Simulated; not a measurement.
Reactions of `CCNBN`.

Computed with an electronic-structure code on PBE0-D4/def2-TZVP structures; ΔE is electronic, products minus reactants. CCSD(T)/CBS is the MP2 limit (def2-TZVPP, def2-QZVPP) plus CCSD(T) − MP2 in def2-TZVPP, frozen cores. This one scheme is used for every species. Each species was taken in one conformer, which may not be the lowest.

```tsv
reaction	HF/CBS(def2) (kJ/mol)
`CCNBN` + H₂ → `BNCC` + NH₃	53
`CCNBN` + `NCO[SiH2]Cl` → `NBOCN` + `CCN[SiH2]Cl`	29
`CCNBN` → `NBCCN`	107
`CCNBN` → `CN(C)BN`	36
`CCNBN` + H₂ → `CNBN` + CH₄	-78
`CCNBN` + `O[SiH3]` → `NBO[SiH3]` + `CCN`	-36
`CCNBN` → `CNB(C)N`	-25
`CCNBN` + `CNC` → `CN(C)BN` + `CCN`	6
`CCNBN` + `C[SiH](O)[SiH3]` → `CC[SiH](O)[SiH3]` + `CNBN`	20
`CCNBN` + `O[SiH3]` → `NB[SiH2]O` + `CCN`	134
```

Q: Give the CCSD(T)/CBS values in the same order. (Estimate.)

A: the program gave: 62, 27, 98, 32, -59, -24, -31, -3, 19, 119 kJ/mol.

Largest T1 diagnostic: 0.013, for `NB[SiH2]O`.

Wall-clock times of runs on species here: CCSD(T)/def2-TZVPP single point (19 runs), 0.1 s to 3.6 min each. They ran on 2 to 4 threads of various AMD EPYC, Arm Neoverse and Intel Xeon processors (where recorded), plus one NVIDIA H100 GPU for 2 of the runs. Some shared hosts and GPUs; development build.
